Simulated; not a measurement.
The bohrium ion Bh3+, configuration [Hg] 5f14 6p5 6d4 7d1 (not the ground configuration). Method: Dirac Kohn-Sham, PBE, spin-unpolarised, spherical densities, finite nucleus; open shells fill j = l - 1/2 first; Fermi nuclear charge, rms radius 5.97 fm (estimated from 0.836 A^(1/3) + 0.57 fm); computed with a radial shooting solver on a logarithmic mesh with Libxc functionals.

Radial electron density D(r) = 4 pi r^2 rho(r):

r (bohr)  D(r) (e/bohr)
0.001724          94.53
0.002023          108.6
0.002393          124.0
0.002808          138.8
0.003322          153.7
0.003898          166.4
0.004575          176.5
0.005412          183.4
0.006351          185.6
0.007453          183.3
0.008816          176.8
0.01035           168.5
0.01224           160.6
0.01436           157.3
0.01685           160.8
0.01994           172.8
0.0234            189.7
0.02768           206.6
0.03248           214.6
0.03811           210.0
0.04509           194.5
0.05291           180.0
0.06209           177.9
0.07345           192.9
0.08619           211.5
0.102             213.9
0.1196            191.3
0.1404            160.1
0.1661            146.2
0.1949            156.6
0.2287            166.3
0.2706            148.4
0.3175            109.3
0.3756            75.07
0.4408            64.33
0.5173            65.05
0.6119            61.28
0.7181            50.10
0.8494            36.65
0.9968            26.39
1.17              18.72
1.384             12.41
1.624             7.709
1.906             4.324
2.254             2.097
2.645            0.9848
3.129            0.5140
3.672            0.3962
4.309            0.3464
5.098            0.2410
5.982            0.1225
7.02            0.04339
8.304          0.009228
9.745          0.001274

D(r) has 5 maxima, at r = 0.00635, 0.0333, 0.0956, 0.227, 0.526 bohr, and minima at 0.0145, 0.0587, 0.165, 0.455 bohr, inside which lie 2.20, 10.68, 30.26, 63.62 electrons.

Timing: the calculation behind this needed 0.2 s (wall time) on one thread (processor not recorded).
